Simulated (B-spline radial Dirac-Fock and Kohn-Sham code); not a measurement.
## Binding energies of Fr⁴⁰⁺

System: Fr⁴⁰⁺, [Kr] 4d10 4f1; nuclear rms radius 5.6951 fm (A = 223).

Level of theory: multi-electron Dirac-Fock with separately optimised hole states, Breit and Lamb-shift corrections added in first order; a radial B-spline solver. Electron correlation is not included. Energies are counted from the vacuum level.

All terms are in eV, carry their sign (relaxation lowers the binding energy) and add up to the binding energy; ⟨r⟩ is the mean radius of the orbital in the initial state.

```tsv
subshell	−ε (Koopmans)	relaxation	Gaunt	retardation	self-energy	vacuum polarisation	binding energy	⟨r⟩ (bohr)
1s	103521.2	-72.85	-438.23	41.95	-273.20	63.05	102841.9	0.015
2s	20476.6	-33.27	-52.76	4.10	-43.02	9.48	20361.1	0.061
2p1/2	19740.5	-38.62	-88.89	9.00	-2.67	0.88	19620.2	0.050
2p3/2	16828.9	-33.63	-58.39	13.39	-3.81	-0.29	16746.2	0.060
3s	6381.6	-10.84	-10.84	0.84	-10.21	2.22	6352.7	0.159
3p1/2	6051.9	-11.97	-18.00	1.55	-0.89	0.23	6022.9	0.150
3p3/2	5374.5	-10.15	-11.63	2.75	-1.02	-0.09	5354.3	0.166
3d3/2	4851.2	-12.67	-8.12	0.74	0.66	-0.10	4831.7	0.144
3d5/2	4711.4	-11.98	-5.80	0.81	0.30	-0.09	4694.6	0.149
4s	2688.2	-1.97	-3.22	0.30	-3.06	0.67	2680.9	0.331
4p1/2	2539.4	-2.10	-5.18	0.49	-0.26	0.07	2532.5	0.328
4p3/2	2336.9	-1.71	-3.30	0.85	-0.30	-0.03	2332.4	0.354
4d3/2	2097.2	-1.92	-2.17	0.26	0.18	-0.03	2093.6	0.345
4d5/2	2056.6	-1.77	-1.51	0.28	0.08	-0.03	2053.7	0.353
4f	1783.1	-2.14	-0.27	0.07	0.14	-0.02	1780.9	0.328
```

For the deepest level, K (1s), the Breit terms make up -0.385 % of the binding energy, QED -0.204 % and orbital relaxation -0.071 %.

Spin-orbit splittings: 2p 2874.0 eV, 3p 668.5 eV, 3d 137.1 eV, 4p 200.1 eV, 4d 39.88 eV.

Going to the tabulated ground configuration of the next ion removes an electron from N6,7 (4f), computed at 1780.9 eV. NIST lists 1810 ± 90 eV as the ionisation energy of this species (theoretical), +29.14 eV from the computed value, within the stated uncertainty.
